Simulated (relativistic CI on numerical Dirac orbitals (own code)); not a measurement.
# Og27+: computed level list

Method of calculation: Dirac-Coulomb-Breit CI, KLI orbitals optimised for each configuration, QED by a radiative potential, unscaled Slater integrals (own radial code, finite nucleus).

Configuration list (outside the closed core [Xe] 4f14 5d10 6p6): 5f5.6s2, 5f7, 5f6.6s, 5f6.7s, 5f4.6s2.7s, 5f5.6s.7s, 5f3.6s2.7s2. Levels of other configurations are missing.

| No. | Configuration | Term | J | E (cm⁻¹) | % | Next component (%) | Lifetime (s) |
| --- | --- | --- | --- | --- | --- | --- | --- |
| 41 | 5f5.6s2 | 4G° | 5/2 | 211148 | 38 | 29 4F° | 1.27e-04 |
| 42 | 5f5.6s2 | 4D° | 7/2 | 218922 | 23 | 21 4F° | 8.66e-05 |
| 43 | 5f5.6s2 | 2K° | 15/2 | 219314 | 40 | 23 4I° | 2.74e-04 |
| 44 | 5f5.6s2 | 4G° | 5/2 | 219455 | 39 | 23 6P° | 4.75e-05 |
| 45 | 5f5.6s2 | 2H° | 11/2 | 223990 | 37 | 22 2I° | 1.03e-04 |
| 46 | 5f5.6s2 | 2D° | 3/2 | 225355 | 28 | 18 4F° | 9.82e-05 |
| 47 | 5f5.6s2 | 4H° | 7/2 | 226132 | 31 | 26 2G° | 2.11e-04 |
| 48 | 5f6.6s | 4D | 1/2 | 229653 | 34 | 22 2P |  |
| 49 | 5f5.6s2 | 2H° | 11/2 | 230749 | 35 | 25 4H° | 1.33e-04 |
| 50 | 5f5.6s2 | 2G° | 9/2 | 231218 | 24 | 24 4F° | 2.85e-04 |
| 51 | 5f5.6s2 | 4G° | 7/2 | 231809 | 28 | 23 2F° | 7.00e-05 |
| 52 | 5f5.6s2 | 2D° | 5/2 | 231825 | 35 | 29 4F° | 1.75e-04 |
| 53 | 5f5.6s2 | 2I° | 13/2 | 234622 | 29 | 23 2K° | 1.42e-04 |
| 54 | 5f6.6s | 8F | 5/2 | 236808 | 33 | 25 6D |  |
| 55 | 5f5.6s2 | 4P° | 1/2 | 245210 | 50 | 35 4D° | 4.36e-05 |
| 56 | 5f5.6s2 | 4D° | 3/2 | 246494 | 32 | 26 4F° | 3.52e-05 |
| 57 | 5f6.6s | 4H | 13/2 | 249164 | 23 | 17 6G |  |
| 58 | 5f5.6s2 | 2H° | 9/2 | 250061 | 20 | 19 4I° | 4.58e-05 |
| 59 | 5f5.6s2 | 6P° | 7/2 | 250623 | 36 | 21 2G° | 9.04e-05 |
| 60 | 5f6.6s | 8F | 7/2 | 250978 | 25 | 14 6F |  |
| 61 | 5f6.6s | 4K | 11/2 | 252986 | 20 | 13 4I |  |
| 62 | 5f5.6s2 | 4I° | 13/2 | 253099 | 21 | 18 2I° | 6.31e-05 |
| 63 | 5f5.6s2 | 4I° | 11/2 | 258530 | 20 | 20 2H° | 4.57e-05 |
| 64 | 5f6.6s | 4D | 3/2 | 259555 | 25 | 20 4F |  |
| 65 | 5f6.6s | 8F | 9/2 | 260727 | 18 | 17 6G |  |
| 66 | 5f5.6s2 | 4K° | 17/2 | 262705 | 45 | 30 2L° | 2.70e-04 |
| 67 | 5f5.6s2 | 6H° | 15/2 | 264521 | 35 | 21 4M° | 3.63e-05 |
| 68 | 5f5.6s2 | 2H° | 9/2 | 267622 | 29 | 23 2G° | 1.96e-04 |
| 69 | 5f5.6s2 | 4I° | 11/2 | 270132 | 22 | 19 4H° | 3.56e-05 |
| 70 | 5f6.6s | 4G | 11/2 | 270587 | 16 | 13 6G |  |
| 71 | 5f5.6s2 | 6H° | 13/2 | 270638 | 24 | 19 2K° | 3.71e-05 |
| 72 | 5f5.6s2 | 4F° | 5/2 | 272910 | 31 | 30 4G° | 2.56e-05 |
| 73 | 5f6.6s | 4G | 5/2 | 273096 | 22 | 15 2F |  |
| 74 | 5f5.6s2 | 6F° | 7/2 | 273949 | 27 | 27 4H° | 2.24e-05 |
| 75 | 5f5.6s2 | 4K° | 15/2 | 275739 | 28 | 26 2K° | 1.04e-04 |
| 76 | 5f5.6s2 | 2G° | 9/2 | 278021 | 21 | 21 4G° | 3.35e-05 |
| 77 | 5f5.6s2 | 4D° | 5/2 | 279188 | 32 | 17 4F° | 6.34e-05 |
| 78 | 5f5.6s2 | 4F° | 7/2 | 279696 | 23 | 23 2F° | 7.86e-05 |
| 79 | 5f5.6s2 | 4K° | 17/2 | 281446 | 38 | 29 4M° | 4.85e-05 |
| 80 | 5f5.6s2 | 2H° | 11/2 | 281675 | 32 | 29 4H° | 2.02e-04 |
| 81 | 5f5.6s2 | 4D° | 3/2 | 282347 | 32 | 19 2P° | 2.85e-05 |
| 82 | 5f5.6s2 | 4M° | 19/2 | 282669 | 61 | 25 2M° | 5.34e-05 |
| 83 | 5f5.6s2 | 2I° | 13/2 | 282916 | 32 | 29 2K° | 1.94e-04 |
| 84 | 5f6.6s | 4H | 7/2 | 282939 | 21 | 15 2G |  |
| 85 | 5f5.6s2 | 4G° | 9/2 | 283526 | 28 | 21 4F° | 7.40e-05 |
| 86 | 5f5.6s2 | 4F° | 5/2 | 283620 | 34 | 18 4D° | 6.15e-05 |
| 87 | 5f6.6s | 4I | 9/2 | 284795 | 21 | 15 2H |  |
| 88 | 5f5.6s2 | 4I° | 9/2 | 286444 | 27 | 24 4G° | 3.14e-05 |
| 89 | 5f5.6s2 | 4P° | 1/2 | 287147 | 67 | 19 4D° | 3.05e-05 |
| 90 | 5f5.6s2 | 4K° | 15/2 | 289797 | 48 | 17 2K° | 6.00e-05 |
| 91 | 5f5.6s2 | 4D° | 3/2 | 289901 | 29 | 21 2P° | 7.38e-05 |
| 92 | 5f5.6s2 | 4M° | 21/2 | 290255 | 52 | 47 2O° | 7.13e-05 |
| 93 | 5f5.6s2 | 4L° | 19/2 | 291390 | 51 | 34 2N° | 5.96e-05 |
| 94 | 5f5.6s2 | 4G° | 11/2 | 293743 | 25 | 20 6F° | 4.24e-05 |
| 95 | 5f5.6s2 | 4D° | 1/2 | 297047 | 53 | 28 2P° | 2.48e-04 |
| 96 | 5f5.6s2 | 4H° | 13/2 | 297166 | 38 | 37 2K° | 4.36e-05 |
| 97 | 5f5.6s2 | 4G° | 5/2 | 297508 | 24 | 17 2F° | 2.45e-05 |
| 98 | 5f5.6s2 | 2M° | 17/2 | 297796 | 41 | 37 2L° | 8.63e-05 |
| 99 | 5f5.6s2 | 4F° | 7/2 | 298342 | 32 | 23 4H° | 4.74e-05 |
| 100 | 5f5.6s2 | 4K° | 11/2 | 298503 | 22 | 18 4H° | 3.70e-05 |
| 101 | 5f6.6s | 8F | 1/2 | 299502 | 41 | 24 4P |  |
| 102 | 5f5.6s2 | 4D° | 7/2 | 301388 | 34 | 22 4F° | 5.42e-05 |
| 103 | 5f6.6s | 8F | 5/2 | 302786 | 23 | 17 6D |  |
| 104 | 5f5.6s2 | 2H° | 11/2 | 304536 | 38 | 23 4I° | 4.93e-05 |
| 105 | 5f5.6s2 | 2F° | 7/2 | 305134 | 32 | 20 2G° | 4.78e-05 |
| 106 | 5f5.6s2 | 2D° | 3/2 | 305412 | 30 | 18 6P° | 3.05e-05 |
| 107 | 5f5.6s2 | 2H° | 9/2 | 306217 | 34 | 23 4F° | 1.06e-04 |
| 108 | 5f5.6s2 | 4F° | 5/2 | 307046 | 25 | 17 2F° | 3.90e-05 |
| 109 | 5f5.6s2 | 2L° | 15/2 | 307705 | 41 | 37 4I° | 4.50e-05 |
| 110 | 5f5.6s2 | 2O° | 23/2 | 308533 | 100 |  | 1.99e-04 |

Energies count from the lowest computed level; ° marks odd parity; lifetimes are radiative, by E1, M1, E2, M2 decay to levels of this space only; some are left blank where a channel outside the calculation adds to the decay or the decay crosses a small, uncertain gap.

The mean weight of the leading LS term, summed over parents, in these 70 levels is 33 %, and that of the leading jj configuration (from the same eigenvectors) 82 %, so jj coupling describes them better and the LS labels are nominal.

At this charge transitions that keep the count of f electrons are usually good to a few per cent. Terms inside the open d or f shell come out 10 to 20 % too wide with unscaled integrals. Levels that differ in their count of f electrons can be misplaced by several ten thousand cm⁻¹, since the correlation energy of f electrons is missing or only estimated; rates across such gaps can be off by orders of magnitude.

LS names give the leading component of a level, which can be under half, so a name can repeat, a term be missing and a line seem to break the LS rules.

The calculation behind this took 1.2 s of wall time on one thread (processor not recorded).
